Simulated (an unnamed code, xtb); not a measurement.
PBE against PBE0 for [H6NSi2]+, multiplicity 1. Each level is taken at its own relaxed geometries (xtb for GFN2-xTB; the unnamed code for the rest; where no basis is named, def2-TZVP; correlated levels with the program's default frozen cores; DFT functionals carry a dispersion term only where D3 is named).

The structure compared is the lowest at PBE0 among those that both levels reach and that pass the checks made (modes over 15 cm⁻¹, clear bonding, no singlet with degenerate open orbitals and, where defined, T1 under 0.022 for singlets or 0.03 for open shells and <S²> within 0.1 of the pure value). Its geometry at PBE:

```xyz
9

Si     1.6408    -0.2486    -0.3923
N      0.3343     0.3134     0.4497
Si    -1.4453     0.0540     0.1051
H      1.3737    -1.0734    -1.5893
H      3.0017     0.0921     0.0797
H      0.5357     0.8848     1.2785
H     -1.9930    -0.6398     1.2977
H     -1.4288    -0.7885    -1.1195
H     -2.0191     1.4060    -0.1097
```
Charge +1, spin multiplicity 1.

```csv
quantity,GFN2-xTB,PBE,PBE0,MP2
mean N–H bond (Å),1.016,1.027,…,1.021
shortest N–Si bond (Å),1.665,1.653,…,1.642
longest N–Si bond (Å),1.851,1.831,…,1.825
mean Si–H bond (Å),1.454,1.483,…,1.464
highest mode (cm⁻¹),3344,3420,…,3496
harmonic zero-point energy (kcal/mol),34.21,35.54,…,37.51
```

### Question
Estimate the withheld PBE0 values from the levels shown.

### Answer

- mean N–H bond (Å), PBE0: 1.018
- shortest N–Si bond (Å), PBE0: 1.637
- longest N–Si bond (Å), PBE0: 1.814
- mean Si–H bond (Å), PBE0: 1.473
- highest mode (cm⁻¹), PBE0: 3535
- harmonic zero-point energy (kcal/mol), PBE0: 36.76

PBE − PBE0: mean N–H bond (Å) +0.009; shortest N–Si bond (Å) +0.016; longest N–Si bond (Å) +0.017; mean Si–H bond (Å) +0.010; highest mode (cm⁻¹) -115; harmonic zero-point energy (kcal/mol) -1.22.

The ab initio and DFT runs are restricted. MP2 started from a stationary point reached with PBE/def2-TZVP. Only some starts were tried; other isomers or loose complexes may lie lower. Modes are matched by rank, not by symmetry. 

PBE0 is itself an approximate functional, so these are differences between two approximations. Differences are taken before rounding.
Bonds are judged by distance (1.2 times the sum of covalent radii, 1.32 for bridging hydrogen, 1.5 where pieces are held stiffly; atoms across a flat four-ring of two O, N, S or halogen bridges, and doubly bridged s-block atoms, are not joined).
